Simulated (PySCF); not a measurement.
The PySCF input:
```python
from pyscf import gto, scf

mol = gto.M(
    atom='''
N     0.00000000    0.00000000    0.00000000
''',
    basis='6-311g**',
    spin=3,
    verbose=4,
)

mf = scf.UHF(mol)
mf = mf.density_fit(auxbasis='def2-universal-jkfit')
mf.kernel()
```

What does this run give for the number of basis functions, total energy, HOMO energy, <S^2>, dipole moment?


- number of basis functions: 18
- total energy: -54.3980 Eh
- HOMO energy: -15.46 eV
- <S^2>: 3.756
- dipole moment: 0.00 D

These values belong to the state on which the SCF converged, which isn't shown to be the lowest.
